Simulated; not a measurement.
The numbers below are computed, except where a source is named.
The livermorium anion Lv- inside a hard spherical wall (all orbitals vanish at R), configuration held at [Rn] 5f14 6d10 7s2 7p5 and not refilled when levels cross. Code: a radial shooting solver on a logarithmic mesh with Libxc functionals. Model: scalar-relativistic Kohn-Sham, LDA (Slater exchange, VWN5 correlation), spin-polarised, spherical densities, point nucleus; open shells are filled with parallel spins first (spin-orbit coupling, left out, can overturn this in heavy ions). Eigenvalues in eV for spin up, with the zero of energy where the potential of the charges vanishes at infinity; a dash marks a level that is unbound or too diffuse for the functional's potential to be trusted. A positive occupied level is held by the wall or, in an anion where self-interaction has pushed it up, behind a barrier. The pressure on the wall is -dE/dV.

| R (bohr) | E (hartree) | kinetic (hartree) | e(6p) | e(6d) | e(7s) | e(7p) | e(7d, empty) | e(6f, empty) | pressure (GPa) |
|---|---|---|---|---|---|---|---|---|---|
| 20 | -51881.1513 | 73304.387 | -88.056 | -20.094 | -16.067 | 0.131 | 2.794 | 3.301 | < 0.0001 |
| 15 | -51881.1512 | 73304.388 | -88.033 | -20.071 | -16.044 | 0.150 | 3.756 | 4.765 | 0.000907 |
| 10 | -51881.1469 | 73304.412 | -87.713 | -19.754 | -15.738 | 0.408 | 5.747 | 8.149 | 0.0794 |
| 8 | -51881.1291 | 73304.506 | -86.983 | -19.036 | -15.063 | 0.994 | 7.672 | 11.080 | 0.688 |
| 7 | -51881.0980 | 73304.659 | -86.128 | -18.201 | -14.292 | 1.705 | 9.458 | 13.364 | 2.29 |
| 6 | -51881.0159 | 73305.019 | -84.561 | -16.685 | -12.921 | 3.102 | 12.537 | 16.666 | 8.50 |
| 5 | -51880.7770 | 73306.026 | -81.634 | -13.900 | -10.445 | 6.059 | 18.501 | 21.847 | 37.6 |
| 4 | -51879.9492 | 73309.540 | -75.572 | -8.300 | -5.310 | 13.396 | 32.115 | 31.250 | 225 |
| 3 | -51875.9790 | 73326.418 | -59.502 | 6.446 | 10.491 | 38.009 | 72.308 | 53.933 | 2250 |
| 1.5 | -51746.3451 | 73779.190 | 102.93 | 203.96 | 326.64 | 464.87 | 589.99 | 322.49 | 404000 |

Timing: 10 timed runs behind this needed 0.43 to 0.67 s of wall time each (median 0.5 s), on one thread (processor not recorded).
